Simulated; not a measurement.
Species: Pu+. Configuration: [Rn] 5f6.5 7s0.5 (fractional occupations, a model configuration). Calculated with a radial shooting solver on a logarithmic mesh with Libxc functionals: scalar-relativistic Kohn-Sham, Wu-Cohen GGA, spin-polarised, spherical densities, point nucleus; open shells are filled with parallel spins first (spin-orbit coupling, left out, can overturn this in heavy ions).

Normalised radial functions P(r) = r R(r), r in bohr:

| r | 6p down | 7p up |
|---|---|---|
| 0.003253 | 0.0142 | 0.0044 |
| 0.003848 | 0.0184 | 0.0057 |
| 0.004515 | 0.0234 | 0.0072 |
| 0.005341 | 0.0300 | 0.0093 |
| 0.006319 | 0.0382 | 0.0118 |
| 0.007415 | 0.0478 | 0.0147 |
| 0.008771 | 0.0598 | 0.0185 |
| 0.01029 | 0.0732 | 0.0226 |
| 0.01218 | 0.0892 | 0.0276 |
| 0.01429 | 0.1059 | 0.0327 |
| 0.0169 | 0.1238 | 0.0382 |
| 0.01999 | 0.1405 | 0.0434 |
| 0.02346 | 0.1527 | 0.0471 |
| 0.02776 | 0.1583 | 0.0489 |
| 0.03257 | 0.1528 | 0.0472 |
| 0.03853 | 0.1315 | 0.0406 |
| 0.04522 | 0.0932 | 0.0287 |
| 0.05349 | 0.0334 | 0.0103 |
| 0.06327 | -0.0421 | -0.0130 |
| 0.07425 | -0.1185 | -0.0366 |
| 0.08784 | -0.1859 | -0.0574 |
| 0.1031 | -0.2169 | -0.0670 |
| 0.1219 | -0.1942 | -0.0599 |
| 0.1431 | -0.1113 | -0.0342 |
| 0.1693 | 0.0278 | 0.0089 |
| 0.2002 | 0.1808 | 0.0561 |
| 0.235 | 0.2847 | 0.0879 |
| 0.278 | 0.2939 | 0.0903 |
| 0.3262 | 0.1830 | 0.0554 |
| 0.3859 | -0.0339 | -0.0121 |
| 0.4528 | -0.2641 | -0.0830 |
| 0.5357 | -0.4286 | -0.1321 |
| 0.6336 | -0.4284 | -0.1285 |
| 0.7436 | -0.2520 | -0.0693 |
| 0.8796 | 0.0679 | 0.0335 |
| 1.032 | 0.4073 | 0.1371 |
| 1.221 | 0.6978 | 0.2134 |
| 1.433 | 0.8493 | 0.2296 |
| 1.695 | 0.8613 | 0.1776 |
| 2.005 | 0.7516 | 0.0645 |
| 2.353 | 0.5834 | -0.0790 |
| 2.784 | 0.3932 | -0.2384 |
| 3.267 | 0.2391 | -0.3707 |
| 3.864 | 0.1241 | -0.4645 |
| 4.535 | 0.0571 | -0.4961 |
| 5.364 | 0.0209 | -0.4694 |
| 6.345 | 0.0062 | -0.3950 |
| 7.446 | 0.0015 | -0.2945 |
| 8.809 | 0.0003 | -0.1843 |
| 10.34 | 0.0000 | -0.0999 |
| 12.23 | 0.0000 | -0.0434 |
| 14.35 | 0.0000 | -0.0161 |
| 16.97 | 0.0000 | -0.0045 |

6p down: eigenvalue -25.141 eV, 4 radial nodes at r = 0.0578, 0.164, 0.377, 0.852 bohr, <r> = 1.81 bohr, 90 % of the charge inside 2.64 bohr. 7p up (empty): eigenvalue -4.814 eV, 5 radial nodes at r = 0.0578, 0.164, 0.376, 0.836, 2.16 bohr, <r> = 5.28 bohr, 90 % of the charge inside 7.69 bohr.

The calculation behind this needed 0.43 s on one thread (processor not recorded).
